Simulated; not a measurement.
Intended: H₄GeO₄, charge -1, doublet, geometry from GFN2-xTB (a state made from the parent by changing its charge; the spin is typed, not shown lowest) (a gas-phase anion, which may not be bound at this level), HF/STO-3G.

The program was given this input:
Input:
```yaml
crystal:
  periodic: [true, true, true]
  atoms:
    - {symbol: O, position_ang: [0.48967851, 1.35799753, -0.98453359]}
    - {symbol: Ge, position_ang: [0.09061734, -0.24082060, -0.04391532]}
    - {symbol: O, position_ang: [-1.12653518, 0.33448439, 1.29316952]}
    - {symbol: O, position_ang: [-1.42526134, -0.85147881, -1.34349784]}
    - {symbol: O, position_ang: [1.78408963, -0.10212726, 1.16960110]}
    - {symbol: H, position_ang: [-0.20776662, 1.41946446, -1.63101439]}
    - {symbol: H, position_ang: [-0.56105738, 0.62372796, 2.00360483]}
    - {symbol: H, position_ang: [-2.17725180, -0.82672429, -0.75779832]}
    - {symbol: H, position_ang: [2.27054805, 0.57878436, 0.71258474]}
basis:
  gaussian:
    orbitals: STO-3G
hamiltonian:
  xc: hf
total_charge: -1
magnetization: {spin_polarized: true, initial_magnetization: 1}
```

Output, abridged:

```
Error: YAML parse error: error: line 2 column 3: crystal: missing field `lattice` (a structure is typed as `lattice` and `atoms`, a molecule's as `atoms` in Å alone, or read from a run's directory, `checkpoint`)
 --> <input>:2:3
  |
1 | crystal:
2 |   periodic: [true, true, true]
  |   ^ crystal: missing field `lattice` (a structure is typed as `lattice` and `atoms`, a molecule's as `atoms` in Å alone, or read from a run's directory, `checkpoint`)
3 |   atoms:
4 |     - {symbol: O, position_ang: [0.48967851, 1.35799753, -0.9845335…
  |
```

Task: Find the mistake and give the fix.

Result: periodic was left true beside a Gaussian basis. The program stops before any SCF cycle: `Error: YAML parse error: error: line 2 column 3: crystal: missing field 'lattice' (a structure is typed as 'lattice' and 'atoms', a molecule's as 'atoms' in Å alone, or read from a run's directory, 'checkpoint')`. Mend: periodic: [false, false, false].
```diff
 crystal:
-  periodic: [true, true, true]
+  periodic: [false, false, false]
   atoms:
```
The mended run converges to -2349.23663 Eh.
